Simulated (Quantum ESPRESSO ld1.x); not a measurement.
Species: Fr. Configuration: [Rn] 7s0.75 7p0.25 (fractional occupations, a model configuration). Method: scalar-relativistic Kohn-Sham, relativistic LDA (MacDonald-Vosko exchange, VWN5 correlation), spin-unpolarised, spherical densities, point nucleus; computed with ld1.x of Quantum ESPRESSO 7.5.

Radial electron density D(r) = 4 pi r^2 rho(r):

```
   r/bohr * D(r) (the largest magnitude, 165, reaches the edge; | marks zero)
0.0006824 |  *
0.0009626 |    *
 0.001358 |       *
 0.001915 |            *
  0.00268 |                  *
  0.00378 |                         *
 0.005333 |                                 *
 0.007462 |                                       *
  0.01053 |                                        *
  0.01485 |                                     *
  0.02094 |                                    *
  0.02931 |                                           *
  0.04134 |                                                      *
  0.05831 |                                                   *
  0.08226 |                                           *
   0.1151 |                                                   *
   0.1624 |                                            *
    0.229 |                              *
   0.3231 |                                    *
   0.4521 |                       *
   0.6377 |           *
   0.8995 |        *
    1.259 |   *
    1.776 | *
    2.505 |*
    3.533 *
    4.944 *
    6.973 *
    9.836 *
    13.88 *
    19.42 *
```

D(r) has 4 maxima, at r = 0.00956, 0.0459, 0.128, 0.320 bohr, and minima at 0.0189, 0.0816, 0.229 bohr, inside which lie 1.85, 10.95, 30.15 electrons.

Cost: the calculation behind this took 1.7 s of wall time on one thread (processor not recorded).
